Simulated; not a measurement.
Calculated with an electronic-structure code (gas phase, PBE0-D4/def2-TZVP geometries, no zero-point term in ΔE). CCSD(T)/CBS is the MP2 limit (def2-TZVPP, def2-QZVPP) plus CCSD(T) − MP2 in def2-TZVPP, frozen cores. Functionals use def2-TZVPP. B3LYP here is the variant with VWN-RPA as its local correlation; programs differ in this. One conformer a species, not always the lowest. Close contacts that the SMILES don't draw, and that count in the energies: Cl···Al 2.55 Å in `[CH3][Al]([CH3])[O]BCl`.

`[CH3][Al]([CH3])[O]BCl` + propene → `C/C=C\BCl` + `[CH3][Al]([CH3])[OH]`  (formal exchange of groups at a B–O bond)

`[CH3][Al]([CH3])[O]BCl`:

```xyz
13

C     1.108   -0.852    1.424
Al   -0.003   -0.191   -0.026
C     0.350   -0.383   -1.927
O    -1.733    0.070    0.403
B    -1.883    1.344    0.614
Cl   -0.295    2.311    0.389
H     2.161   -0.593    1.275
H     1.056   -1.944    1.489
H     0.800   -0.454    2.395
H    -0.322    0.228   -2.535
H     1.377   -0.100   -2.176
H     0.221   -1.423   -2.245
H    -2.837    1.985    0.920
```

`C=CC`:

Cartesian coordinates in Å:
```
C -1.103 -0.577 -0.607
C -0.260 -0.295 0.376
C 0.942 0.575 0.250
H -0.963 -0.175 -1.606
H -1.963 -1.218 -0.452
H -0.443 -0.722 1.360
H 0.885 1.426 0.936
H 1.853 0.026 0.509
H 1.052 0.960 -0.766
```

`C/C=C\BCl`:

Cartesian coordinates in Å:
```
C -0.771 -1.325 0.004
C 0.470 -0.669 -0.479
C 0.856 0.605 -0.284
B 0.063 1.648 0.497
Cl 0.704 3.274 0.662
H -1.341 -1.716 -0.845
H -1.409 -0.657 0.578
H -0.518 -2.192 0.624
H 1.127 -1.319 -1.057
H 1.807 0.899 -0.723
H -0.989 1.453 1.023
```

`[CH3][Al]([CH3])[OH]`:

```xyz
11

C    -0.190    0.432   -1.790
Al   -0.004    0.390    0.146
C     0.195   -1.249    1.191
O    -0.042    1.904    0.929
H    -0.991   -0.232   -2.130
H     0.726    0.087   -2.281
H    -0.405    1.438   -2.156
H    -0.784   -1.621    1.511
H     0.790   -1.102    2.097
H     0.661   -2.049    0.608
H     0.045    2.003    1.875
```

**Question.** Is it downhill or uphill in electronic energy at CCSD(T)/CBS, and by how much? (Best estimate.)

**Answer.** Computed: Uphill: ΔE = +135.9 kJ/mol.

**Question.** What do these levels give: ωB97X-V, ωB97M-V, B2PLYP, PBE, r2SCAN, B3LYP, HF/def2-TZVPP, SCS-MP2/def2-TZVPP, CCSD/def2-TZVPP, CCSD(T)/def2-TZVPP, HF/def2-QZVPP, SCS-MP2/def2-QZVPP? (Estimate.)

**Answer.** The calculation gave: ωB97X-V 135.7, ωB97M-V 138.5, B2PLYP 129.9, PBE 125.8, r2SCAN 135.2, B3LYP 125.5, HF/def2-TZVPP 130.4, SCS-MP2/def2-TZVPP 134.9, CCSD/def2-TZVPP 134.6, CCSD(T)/def2-TZVPP 136.2, HF/def2-QZVPP 131.5, SCS-MP2/def2-QZVPP 135.1 kJ/mol.

Largest T1 diagnostic among the species: 0.012.

The D4 term adds +5.3 kJ/mol with B3LYP and +3.0 kJ/mol with PBE0; it sums over pairs of atoms, weighted by their polarisabilities, and B3LYP, whose exchange is more repulsive, gets the larger term. From PBE to PBE0 (25 % exact exchange), in def2-TZVPP and without D4, ΔE moves by +3.1 kJ/mol.

Wall-clock times of runs on species here (9 to 13 atoms): PBE0-D4/def2-TZVPP single point (4 runs), 1.2 to 6.5 s each on 2 to 4 threads, plus one NVIDIA H100 GPU for one of the runs; wB97X-V/def2-TZVPP single point (4 runs), 2.8 to 18 s each on 2 to 4 threads, plus one NVIDIA H100 GPU for one of the runs; B97M-V/def2-TZVPP single point (2 runs), 3.1 to 21 s each on 2 threads; MP2/def2-QZVPP single point (4 runs), 3.3 to 44 s each on 2 to 4 threads, plus one NVIDIA H100 GPU for one of the runs; CCSD(T)/def2-TZVPP single point (4 runs), 4.3 s to 3.5 min each on 2 to 4 threads, plus one NVIDIA H100 GPU for one of the runs; PBE0-D4/def2-TZVP vibrational analysis (2 runs), 38 s to 4.7 min each on 2 threads. They ran on AMD EPYC 7R13 or Arm Neoverse V1 (where recorded). Some hosts and some GPUs were shared, so the times are rough. The program was a development build.
